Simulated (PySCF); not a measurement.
**Core-level binding energies of `C#CC1=C[SiH2]S1`**

C₄H₄SSi.
Geometry (GFN2-xTB, Å), atoms numbered from 1 in this order:
```
atom  x, y, z in Å
C1     2.9522    0.1352   -0.0576
C2     1.7543    0.0737    0.0331
C3     0.3613   -0.0092    0.0915
C4    -0.4751    0.1544    1.1428
Si5   -2.0972   -0.1423    0.2669
S6    -0.6074   -0.3811   -1.3573
H7     3.9982    0.1940   -0.1133
H8    -0.1598    0.3869    2.1459
H9    -2.7751   -1.4103    0.4825
H10   -2.9425    1.0033   -0.0283
```

The calculation used PySCF, delta-SCF UKS SCAN, pcX-2 on the ionised atom, pcseg-1 elsewhere, spin-free X2C. These are vertical core ionisation energies against the vacuum level, from separate self-consistent calculations with and without the core hole.

Question: Give the core binding energies atom by atom.

Answer: 
```csv
atom(s),bonded to,level,binding energy (eV),2p1/2 (eV),above the level's lowest (eV),count
S6,C and Si,S 1s,2476.49,–,0.00,1
Si5,"S, C and 2 H",Si 1s,1847.09,–,0.00,1
C1,C (triple bond) and H,C 1s,290.29,–,+0.70,1
C4,"C (double bond), H and Si",C 1s,289.59,–,0.00,1
Si5,"S, C and 2 H",Si 2p3/2,107.29,107.92,0.00,1
```

The listed C 1s values span 0.70 eV, from C4 (bonded to C (double bond), H and Si) to C1 (bonded to C (triple bond) and H).

Question: Give the binding energy of Si 1s of Si5 in hartree and in kJ/mol.

Answer: 1847.09 eV = 67.8793 Eh = 178217 kJ/mol.

The list is incomplete; no value stands for C 1s of C2, C3 (hole states with ⟨S²⟩ of 1 or more are left out). Spin contamination (⟨S²⟩ against 0.75 for a pure doublet) is marked for C 1s of C1 (0.95), which makes this value less certain. Spin–orbit and ligand-field terms were added within each 2p shell after the spin-free SCF. 2p1/2 minus 2p3/2 (ligand field included): Si 0.63 eV. Geometry: GFN2-xTB; no solvent, vibrations or thermal averaging.

The run took 62 s of wall time on one thread of an Arm Neoverse V1, shared host with 32 logical CPUs at a one-minute load of 14, and the process peaked at 0.59 GiB of memory.
